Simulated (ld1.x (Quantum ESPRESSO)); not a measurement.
## Scattering properties, RRKJ potential for fermium (Fm)

```json
{
  "Element": "fermium",
  "Generator": "ld1.x (Quantum ESPRESSO) 7.5",
  "Type": "norm-conserving RRKJ (Kleinman–Bylander form)",
  "Functional": "PBE",
  "Relativity": "scalar-relativistic",
  "Frozen core": "[Xe] 4f14 5d10",
  "Valence charge": "22",
  "Reference configuration": "5f12 6s2 6p6 6d0 7s0 7p0 (charge +2)",
  "Partial waves": "6s (bound): rc 1.95 bohr; 6d (bound, empty): rc 2.65 bohr; 5f (bound): rc 1.10 bohr; 6p (bound): rc 1.85 bohr",
  "Local potential": "the p channel",
  "Core correction": "none"
}
```

The phase is arctan(r·u′/u) with u = r·R(r), unwrapped; energies in Ry, scanned from -8 to 5 Ry. A pole is an energy at which the radial function vanishes at the test radius. The pseudo phase is shifted by a multiple of π to meet the all-electron one at the reference energy, and phase errors are pseudo minus all-electron; the curves can meet again beyond the range given. Levels narrower than the energy grid can be missing from the lists of poles.

```tsv
channel	radius (bohr)	reference energy (Ry)	poles, all-electron	poles, pseudo	unbroken range about the reference energy with phases within 0.05 rad	phase error 1 Ry above the reference energy (rad)
s	2.90	-5.50	-5.48, 1.20	-5.48, 0.65	below -1.9	-0.001
p	2.90	-2.91	-2.74, 3.27	-2.74, 2.93	below -0.3	-0.001
d	2.90	-0.96	-0.03	-0.03	below 2.0	-0.001
f	2.90	-1.45	-1.40, 3.12	-1.40, 3.27	below 0.7	+0.002
```

Phases in the f channel:

```csv
E (Ry),all-electron,pseudo
-8.00,1.447,1.447
-7.52,1.442,1.442
-7.04,1.438,1.438
-6.56,1.433,1.433
-6.08,1.427,1.427
-5.60,1.421,1.421
-5.12,1.414,1.414
-4.64,1.405,1.405
-4.16,1.395,1.395
-3.68,1.383,1.383
-3.20,1.368,1.368
-2.72,1.347,1.347
-2.24,1.316,1.316
-1.76,1.238,1.238
-1.28,-1.740,-1.740
-0.80,-1.877,-1.876
-0.32,-1.986,-1.984
0.16,-2.193,-2.186
0.64,-2.787,-2.749
1.12,-3.900,-3.851
1.60,-4.375,-4.351
2.08,-4.551,-4.535
2.56,-4.642,-4.628
3.04,-4.703,-4.689
3.52,-4.752,-4.735
4.00,-4.799,-4.777
4.48,-4.852,-4.820
4.96,-4.927,-4.872
```

Time and hardware: the run behind this needed 2.5 s (wall time) on one thread (processor not recorded).
